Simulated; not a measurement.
Species: Si4Ge10H20 nanodot, form with Ge on one chosen set of sites (charge 0, multiplicity 1).

Computed with PBE0-D3(BJ)/def2-SVP // PBE-D3(BJ)/def2-SVP.

Input:
```yaml
crystal:
  periodic: [false, false, false]
  atoms:
    - { symbol: Ge, position_ang: [-2.076957, 0.661952, 0.709919] }
    - { symbol: Si, position_ang: [-0.682209, -0.711033, 2.10155] }
    - { symbol: Ge, position_ang: [-0.661954, 2.076955, -0.709885] }
    - { symbol: Ge, position_ang: [0.691751, -2.104602, 0.711039] }
    - { symbol: Si, position_ang: [0.711015, 0.682209, -2.101537] }
    - { symbol: Ge, position_ang: [2.104587, -0.691764, -0.711042] }
    - { symbol: Si, position_ang: [-3.496618, -0.685422, -0.678912] }
    - { symbol: Ge, position_ang: [-2.138313, -2.075545, -2.085594] }
    - { symbol: Ge, position_ang: [-0.73589, -3.518317, -0.690305] }
    - { symbol: Ge, position_ang: [-0.686768, -0.688702, -3.490396] }
    - { symbol: Ge, position_ang: [0.688713, 0.686747, 3.490403] }
    - { symbol: Si, position_ang: [0.685476, 3.496606, 0.678902] }
    - { symbol: Ge, position_ang: [2.075564, 2.138288, 2.085604] }
    - { symbol: Ge, position_ang: [3.51832, 0.735863, 0.6903] }
    - { symbol: H, position_ang: [-2.939748, 1.592009, 1.619092] }
    - { symbol: H, position_ang: [-1.559122, -1.590089, 2.963804] }
    - { symbol: H, position_ang: [-1.592014, 2.939755, -1.619048] }
    - { symbol: H, position_ang: [1.611126, -2.987982, 1.611386] }
    - { symbol: H, position_ang: [1.59007, 1.559132, -2.963782] }
    - { symbol: H, position_ang: [2.987957, -1.611139, -1.611398] }
    - { symbol: H, position_ang: [-4.366379, 0.20954, -1.526421] }
    - { symbol: H, position_ang: [-4.395298, -1.544533, 0.175649] }
    - { symbol: H, position_ang: [-3.048563, -2.955036, -2.99801] }
    - { symbol: H, position_ang: [0.143589, -4.432937, -1.592591] }
    - { symbol: H, position_ang: [-1.624986, -4.43245, 0.203391] }
    - { symbol: H, position_ang: [0.18874, -1.611883, -4.38824] }
    - { symbol: H, position_ang: [-1.556235, 0.203406, -4.424633] }
    - { symbol: H, position_ang: [-0.203389, 1.556215, 4.424644] }
    - { symbol: H, position_ang: [1.611894, -0.188765, 4.388244] }
    - { symbol: H, position_ang: [-0.209439, 4.366444, 1.52638] }
    - { symbol: H, position_ang: [1.544625, 4.39521, -0.175704] }
    - { symbol: H, position_ang: [2.955064, 3.048526, 2.998022] }
    - { symbol: H, position_ang: [4.432948, -0.143623, 1.59257] }
    - { symbol: H, position_ang: [4.432444, 1.624964, -0.203401] }
basis:
  gaussian: { orbitals: def2-svp }
hamiltonian:
  xc: pbe0
  dispersion: d3bj
output:
  orbitals: { seedname: orb }
  forces: true
scf:
  lower_state_search: light
magnetization:
  spin_polarized: false
```

Output:

```
Functional definition: PBE0
4856 factors; integrals over basis functions are off by at most 1.1e-3 eV
mean field evaluation 1: about -596859.0735 eV, gradient 3.8e1 eV
mean field evaluation 2: about -596859.2862 eV, gradient 3.7e1 eV
mean field evaluation 4: about -596860.7958 eV, gradient 2.8e0 eV
mean field evaluation 8: about -596860.9049 eV, gradient 1.6e-1 eV
mean field evaluation 16: about -596860.9049 eV, gradient 3.0e-5 eV
mean field -596860.90494578 eV, -21934.2336899056 hartree, gradient 3.1e-5 eV, S^2 0.000000; 0 other end points of the search recorded, 0 dependent functions left out
reference -596860.90500384 eV, -21934.2336920389 hartree; 198, 198 occupied and 294, 294 virtual orbitals, 4856 factors
Total energy: -596862.89934819 eV, -21934.3069828423 hartree
Atom 0 at    -2.076957     0.661952     0.709919 Å, force    -0.021521     0.080343     0.037178 eV/Å
Atom 1 at    -0.682209    -0.711033     2.101550 Å, force    -0.042470    -0.035115     0.022462 eV/Å
Atom 2 at    -0.661954     2.076955    -0.709885 Å, force    -0.080338     0.021524    -0.037200 eV/Å
Atom 3 at     0.691751    -2.104602     0.711039 Å, force     0.056480    -0.041227     0.018613 eV/Å
Atom 4 at     0.711015     0.682209    -2.101537 Å, force     0.035113     0.042488    -0.022450 eV/Å
Atom 5 at     2.104587    -0.691764    -0.711042 Å, force     0.041232    -0.056475    -0.018604 eV/Å
Atom 6 at    -3.496618    -0.685422    -0.678912 Å, force    -0.071212     0.000439     0.005735 eV/Å
Atom 7 at    -2.138313    -2.075545    -2.085594 Å, force    -0.010744    -0.051081    -0.051243 eV/Å
Atom 8 at    -0.735890    -3.518317    -0.690305 Å, force     0.003924    -0.065390     0.001949 eV/Å
Atom 9 at    -0.686768    -0.688702    -3.490396 Å, force    -0.016371    -0.018756    -0.087389 eV/Å
Atom 10 at     0.688713     0.686747     3.490403 Å, force     0.018765     0.016363     0.087384 eV/Å
Atom 11 at     0.685476     3.496606     0.678902 Å, force    -0.000421     0.071228    -0.005771 eV/Å
Atom 12 at     2.075564     2.138288     2.085604 Å, force     0.051077     0.010726     0.051242 eV/Å
Atom 13 at     3.518320     0.735863     0.690300 Å, force     0.065385    -0.003919    -0.001959 eV/Å
Atom 14 at    -2.939748     1.592009     1.619092 Å, force     0.119350    -0.131147    -0.126224 eV/Å
Atom 15 at    -1.559122    -1.590089     2.963804 Å, force     0.110710     0.111171    -0.112286 eV/Å
Atom 16 at    -1.592014     2.939755    -1.619048 Å, force     0.131156    -0.119360     0.126232 eV/Å
Atom 17 at     1.611126    -2.987982     1.611386 Å, force    -0.130641     0.125482    -0.126840 eV/Å
Atom 18 at     1.590070     1.559132    -2.963782 Å, force    -0.111169    -0.110717     0.112280 eV/Å
Atom 19 at     2.987957    -1.611139    -1.611398 Å, force    -0.125477     0.130637     0.126836 eV/Å
Atom 20 at    -4.366379     0.209540    -1.526421 Å, force     0.117568    -0.107955     0.100920 eV/Å
Atom 21 at    -4.395298    -1.544533     0.175649 Å, force     0.122196     0.102638    -0.102119 eV/Å
Atom 22 at    -3.048563    -2.955036    -2.998010 Å, force     0.129911     0.124022     0.130058 eV/Å
Atom 23 at     0.143589    -4.432937    -1.592591 Å, force    -0.115298     0.133050     0.120698 eV/Å
Atom 24 at    -1.624986    -4.432450     0.203391 Å, force     0.118463     0.135378    -0.116883 eV/Å
Atom 25 at     0.188740    -1.611883    -4.388240 Å, force    -0.113431     0.122592     0.129086 eV/Å
Atom 26 at    -1.556235     0.203406    -4.424633 Å, force     0.112610    -0.114917     0.137669 eV/Å
Atom 27 at    -0.203389     1.556215     4.424644 Å, force     0.114910    -0.112604    -0.137664 eV/Å
Atom 28 at     1.611894    -0.188765     4.388244 Å, force    -0.122596     0.113435    -0.129089 eV/Å
Atom 29 at    -0.209439     4.366444     1.526380 Å, force     0.107944    -0.117579    -0.100903 eV/Å
Atom 30 at     1.544625     4.395210    -0.175704 Å, force    -0.102663    -0.122193     0.102146 eV/Å
Atom 31 at     2.955064     3.048526     2.998022 Å, force    -0.124017    -0.129903    -0.130054 eV/Å
Atom 32 at     4.432948    -0.143623     1.592570 Å, force    -0.133048     0.115293    -0.120692 eV/Å
Atom 33 at     4.432444     1.624964    -0.203401 Å, force    -0.135378    -0.118470     0.116887 eV/Å
Dipole moment:     0.006865    -0.006870     0.000006 e Å
```
